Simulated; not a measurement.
Task: These are the eigenvalues of the occupied orbitals of an atom or ion with whole-number occupations (hartree). All-electron calculation, Dirac Kohn-Sham, BP86, spin-unpolarised, spherical densities, finite nucleus; Fermi nuclear charge, rms radius of each element as measured or else 0.836 A^(1/3) + 0.57 fm. Program: a radial shooting solver on a logarithmic mesh with Libxc functionals.

| orbital | eigenvalue |
|---|---|
| 1s1/2 | -7566.981 |
| 2s1/2 | -1558.202 |
| 2p1/2 | -1523.671 |
| 2p3/2 | -1058.720 |
| 3s1/2 | -420.2148 |
| 3p1/2 | -402.1826 |
| 3p3/2 | -289.2459 |
| 3d3/2 | -259.9126 |
| 3d5/2 | -241.3207 |
| 4s1/2 | -121.7249 |
| 4p1/2 | -112.6313 |
| 4p3/2 | -80.17176 |
| 4d3/2 | -65.81530 |
| 4d5/2 | -60.73764 |
| 4f5/2 | -41.94118 |
| 4f7/2 | -40.43415 |
| 5s1/2 | -32.48470 |
| 5p1/2 | -28.32223 |
| 5p3/2 | -18.84947 |
| 5d3/2 | -12.73230 |
| 5d5/2 | -11.41817 |
| 6s1/2 | -6.33939 |
| 6p1/2 | -4.77219 |
| 5f5/2 | -4.13999 |
| 5f7/2 | -3.84834 |
| 6p3/2 | -2.66122 |
| 6d3/2 | -0.83106 |
| 6d5/2 | -0.65145 |
| 7s1/2 | -0.61771 |
| 7p1/2 | -0.27557 |
| 7p3/2 | -0.09969 |

Which element is it, and in what charge state? The configuration may be excited. Open shells, if any, fill j = l - 1/2 first.

Result: Z = 115, moscovium, charge 0: Mc in [Rn] 5f14 6d10 7s2 7p3. The list shows which subshells hold electrons but not how many an open one holds; the 1s level, -7567 hartree, gives Z - s = 123.0 by -(Z - s)^2/2, which with screening and relativity narrows Z to a few neighbours, and the depths of the outer levels then fix element, charge and occupations together.

The calculation behind this needed 0.24 s on one thread (processor not recorded).
